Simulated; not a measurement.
Born–Oppenheimer molecular dynamics of C2H5AlFNO (11 atoms, charge 0, multiplicity 1). It starts from a relaxed structure.

Level of theory: RKS PBE0-D4/6-31G.

```
ensemble                      : NVE (velocity Verlet)
time step                     : 0.5 fs
steps asked                   : 184
starting velocities drawn for : 1000 K
masses                        : H 3.016 u
seed                          : 99199
```

First frame:

```xyz
11
Properties=species:S:1:pos:R:3
C -0.423 -1.792 1.060
N -0.383 -0.469 0.442
C 0.554 -0.052 -0.291
F 1.688 -0.887 -0.577
Al 0.592 1.747 -1.122
O -0.758 2.753 -0.820
H -0.507 -1.662 2.143
H 0.449 -2.410 0.831
H -1.332 -2.300 0.723
H 1.773 2.299 -2.028
H -1.587 2.716 -0.339
```

(1) What does the run give?

(2) What happens to the structure?

(3) How do temperature and energy run in time?

Results:

(1) The run went to its last step.

- steps done: 184
- time covered: 92 fs
- mean temperature over the second half: 516 K
- spread of the potential energy over the second half: 10.3 meV per atom
- mean potential energy of the second half above the start: 51.4 meV per atom

The conserved energy stayed within 0.23 meV per atom of its start (net change 0.15 meV per atom), so the integration is sound. The temperature averaged 0.52 of the 1000 K drawn at the start: a run that starts near a minimum puts about half its kinetic energy into the potential. A run of 0.092 ps of so small a system gives no equilibrium averages. Limits of this set-up: no polarisation functions.

(2) The same pairs are bonded in the first frame and the last. Pairs count as bonded within 1.25 times the sum of covalent radii (0.12 Å more for H–H). The details hang on the random start.

(3) 
```tsv
time (fs)	T (K)	potential energy less start (eV)	conserved less start (meV/atom)
0.0	1000	0.000	0.00
3.0	713	0.336	0.18
6.0	509	0.573	0.14
9.0	409	0.689	0.13
12.0	318	0.796	0.22
15.0	557	0.517	0.14
18.0	758	0.281	0.03
21.0	562	0.512	0.18
24.0	484	0.601	0.12
27.0	408	0.690	0.13
30.0	321	0.792	0.21
33.0	531	0.548	0.12
36.0	676	0.378	0.09
39.0	616	0.448	0.16
42.0	585	0.484	0.11
45.0	448	0.644	0.15
48.0	404	0.695	0.19
51.0	527	0.551	0.09
54.0	498	0.586	0.18
57.0	591	0.477	0.13
60.0	664	0.392	0.09
63.0	566	0.507	0.18
66.0	599	0.467	0.10
69.0	495	0.589	0.12
72.0	344	0.766	0.22
75.0	496	0.587	0.12
78.0	573	0.498	0.10
81.0	541	0.536	0.20
84.0	671	0.383	0.04
87.0	474	0.614	0.15
90.0	324	0.789	0.22
```

Time of the run: 15 min on 1 thread of Arm Neoverse N1, with other jobs on the host, peak memory 0.13 GiB.
